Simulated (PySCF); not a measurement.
Q: What does the PBE0-D3(BJ)/def2-SVP structure of `c1csc(C2COC2)c1` look like in three dimensions?

A: 
```xyz
17
C7H8OS angstrom
C      2.6616    0.1738    0.5748
C      2.9946    0.6389   -0.6706
S      1.6022    0.8592   -1.6481
C      0.5426    0.3267   -0.3936
C     -0.9301    0.2711   -0.6051
C     -1.8333    0.9017    0.4773
O     -2.4543   -0.3438    0.7682
C     -1.6636   -1.0253   -0.1974
C      1.2596   -0.0046    0.7326
H      3.3970   -0.0340    1.3533
H      3.9849    0.8644   -1.0637
H     -1.1804    0.6046   -1.6218
H     -2.5511    1.6569    0.1113
H     -1.2857    1.3183    1.3409
H     -2.2735   -1.4915   -0.9912
H     -1.0113   -1.7955    0.2505
H      0.7905   -0.3674    1.6495
```

Any rigid rotation of these coordinates is as good. Atoms count from 1 in this order. The 4-membered ring C5–C6–O7–C8 has internal angles of 83.1° to 92.4° (sum 360°, against 360° for a flat polygon); it is planar, 0.00 Å rms from its mean plane, widest ring torsion 0°. The 5-membered ring C1–C2–S3–C4–C9 has internal angles of 92.6° to 113.1°; it is planar, 0.00 Å rms from its mean plane, widest ring torsion 0°. Of the pairs four or more bonds apart, C9···H16 is among the closest relative to their van der Waals radii: 2.93 Å, 101 % of the sum of Bondi's values. S3 (thiophene-type sulfur) is bent (angle 92.6°).

Bonds between heavy atoms (Å): C1–C2 1.371, C2–S3 1.715, S3–C4 1.726, C4–C5 1.489, C5–C6 1.544, C6–O7 1.422, O7–C8 1.422, C4–C9 1.376, C1–C9 1.422, C5–C8 1.544.

Computed with PBE0-D3(BJ)/def2-SVP geometry optimisation, gas phase (PySCF 2.14.0).

Point group: Cs (tolerance 0.08 Å). PBE0-D3(BJ)/def2-SVP frequencies: not computed here. One conformer, not necessarily the lowest (S3–C4–C5–C6 -132°).

Cost: the PBE0-D3(BJ)/def2-SVP geometry optimisation behind this (17 atoms in its input) took 3.5 min (wall time) on one thread (processor not recorded).
